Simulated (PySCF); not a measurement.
Job file and geometry (Å, from GFN2-xTB) of an NMR shielding run on `Brc1ncco1`, C3H2BrNO, GIAO PBE0/pcSseg-1 NMR shielding, non-relativistic, gas phase in PySCF 2.14.0, density-fitted response routines; density fitting, a coarse starting grid and PySCF grid level 2 are the driver's defaults:

```
$ OMP_NUM_THREADS=1 python probes_run.py task.json out

{"job": {"kind": "nmr", "xc": "PBE0", "basis": "pcSseg-1"}, "charge": 0, "multiplicity": 1}
Br     2.941333     0.058997     0.529456
C      1.127427    -0.050775     0.207382
N      0.442607    -1.125357     0.008534
C     -0.835541    -0.681268    -0.179108
C     -0.845609     0.673619    -0.080380
O      0.420092     1.083527     0.169217
H     -1.632824    -1.368580    -0.367815
H     -1.608427     1.419250    -0.156371
```

Task: What does the program print?

Result: 
```
coarse grid: 38120 points
cycle   1  E = -2818.6759938630  dE =  1.437e-01  |g| = 8.694e-01  |ddm| = 2.958e+00
cycle   2  E = -2818.5898150224  dE =  8.618e-02  |g| = 9.396e-01  |ddm| = 9.056e-01
cycle   3  E = -2818.7321424951  dE = -1.423e-01  |g| = 2.661e-01  |ddm| = 7.009e-01
cycle   4  E = -2818.7461071692  dE = -1.396e-02  |g| = 8.388e-02  |ddm| = 2.138e-01
cycle   5  E = -2818.7472093991  dE = -1.102e-03  |g| = 2.901e-02  |ddm| = 6.494e-02
cycle   6  E = -2818.7473482966  dE = -1.389e-04  |g| = 6.415e-03  |ddm| = 1.900e-02
cycle   7  E = -2818.7473549857  dE = -6.689e-06  |g| = 2.702e-03  |ddm| = 6.957e-03
final grid: 79648 points
cycle   8  E = -2818.7473801688  dE =  3.785e-06  |g| = 4.730e-03  |ddm| = 5.984e-03
cycle   9  E = -2818.7473672364  dE =  1.293e-05  |g| = 8.662e-03  |ddm| = 1.081e-02
cycle  10  E = -2818.7473857136  dE = -1.848e-05  |g| = 5.870e-04  |ddm| = 6.972e-03
cycle  11  E = -2818.7473857772  dE = -6.366e-08  |g| = 7.909e-05  |ddm| = 3.816e-04
cycle  12  E = -2818.7473857783  dE = -1.054e-09  |g| = 1.957e-05  |ddm| = 6.261e-05
cycle  13  E = -2818.7473857784  dE = -8.004e-11  |g| = 3.494e-06  |ddm| = 1.225e-05
converged SCF energy = -2818.7473857784

GIAO shielding tensors (ppm)
atom      isotropic    diamagn.    paramagn.     s11        s22        s33       span
  0 Br    2042.993    3118.872   -1075.879   1437.541   1752.867   2938.570   1501.029
  1 C       30.244     252.796    -222.552    -39.423     47.607     82.547    121.969
  2 N      -37.482     327.747    -365.229   -224.996   -102.033    214.584    439.580
  3 C       49.286     253.022    -203.736    -34.110     51.300    130.669    164.779
  4 C       39.018     253.912    -214.893    -38.557     44.008    111.604    150.160
  5 O       -0.954     397.355    -398.308   -140.328    -50.095    187.563    327.891
  6 H       24.236      30.493      -6.257     22.062     25.119     25.528      3.467
  7 H       23.905      30.402      -6.496     21.929     23.922     25.865      3.935
```

Relativistic effects, spin–orbit coupling among them, are left out; they matter for Br and for the light atoms bonded to it.

Size and cost of the density-fitted run: 136 basis functions, 26 s wall time on 1 thread of an Arm Neoverse N1, shared host; peak memory 0.69 GiB.
